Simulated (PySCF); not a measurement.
**Computed properties of H4I2N2Ti, SMILES [NH2][Ti]([NH2])([I])[I], multiplicity 1**

H4I2N2Ti, SMILES [I][Ti]([I])([NH2])[NH2], multiplicity 1. Geometry optimised at B3LYP-D3(BJ)/def2-SVP. The spin state was assumed, not searched. The def2 effective core potentials stand for the cores of I; spin–orbit coupling is left out. The values are those of a single conformer. All values are computed for the isolated molecule unless a solvent is named; none is compared with measurement here.

**Structure.** The optimised structure has Cs symmetry. All 21 harmonic modes at B3LYP-D3(BJ)/def2-SVP (PySCF) are real, so it is a minimum. With heavy atoms numbered as in [Ti:1]([I:2])([I:3])([NH2:4])[NH2:7], the shortest bond between them is Ti1–N4 at 1.842 Å and the longest Ti1–I3 at 2.603 Å.

**Vibrations.** The strongest infrared lines (harmonic, unscaled, degenerate partners summed) lie at 510 cm⁻¹ (216 km/mol, H 66 %, N 24 %, Ti 10 %), 744 cm⁻¹ (145 km/mol, N 61 %, Ti 24 %, H 15 %), 3511 cm⁻¹ (141 km/mol, H 96 %). The softest mode is at 55 cm⁻¹ and the zero-point energy is 31.9 kcal/mol.

**Electronic structure.** r2SCAN/def2-TZVP (PySCF) places the frontier levels at -6.35 and -3.45 eV, a gap of 2.90 eV, and gives a dipole moment of 3.69 D and a mean polarisability of 125.4 bohr³. PBE/def2-TZVP (PySCF) at the same geometry gives -6.05 and -3.48 eV, so its gap is 0.33 eV narrower. An orbital gap is neither the optical nor the fundamental gap.

**Excitations.** TDDFT-CAM-B3LYP/def2-SVPD (PySCF) has S1 at 3.32 eV (373 nm, f = 0.001, dark); the most intense of the 10 singlets computed lies at 3.83 eV (f = 0.05). T1 (TDA) is at 3.21 eV. TDDFT-PBE/def2-SVPD (PySCF) puts S1 at 2.56 eV. With CAM-B3LYP no vertical singlet excitation falls in the visible range (under 3.1 eV), whereas with PBE S1 does.
